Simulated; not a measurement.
Neutral lawrencium, configuration [Rn] 5f14 7s2 7p1. Method: scalar-relativistic Kohn-Sham, LDA (Slater exchange, Perdew-Wang correlation), spin-polarised, spherical densities, finite nucleus; open shells are filled with parallel spins first (spin-orbit coupling, left out, can overturn this in heavy ions); Fermi nuclear charge, rms radius 5.95 fm (estimated from 0.836 A^(1/3) + 0.57 fm); hard spherical wall at 10 bohr; computed with a radial shooting solver on a logarithmic mesh with Libxc functionals.

Radial electron density D(r) = 4 pi r^2 rho(r):

```
   r/bohr * D(r) (the largest magnitude, 209, reaches the edge; | marks zero)
 0.001472 |               *
  0.00201 |                     *
 0.002769 |                            *
 0.003782 |                                  *
 0.005167 |                                      *
 0.007116 |                                        *
 0.009721 |                                     *
  0.01339 |                                  *
  0.01829 |                                     *
  0.02499 |                                              *
  0.03441 |                                                      *
  0.04701 |                                                 *
  0.06474 |                                           *
  0.08844 |                                                   *
   0.1208 |                                                 *
   0.1664 |                                   *
   0.2273 |                                       *
    0.313 |                               *
   0.4277 |               *
   0.5843 |              *
   0.8046 |          *
    1.099 |     *
    1.514 |  *
    2.068 |*
    2.825 *
    3.891 *
    5.315 *
     7.32 *
```

D(r) has 5 maxima, at r = 0.00667, 0.0358, 0.102, 0.244, 0.557 bohr, and minima at 0.0143, 0.0632, 0.176, 0.490 bohr, inside which lie 1.80, 10.67, 30.28, 63.39 electrons.

The calculation behind this took 0.38 s of wall time on one thread (processor not recorded).
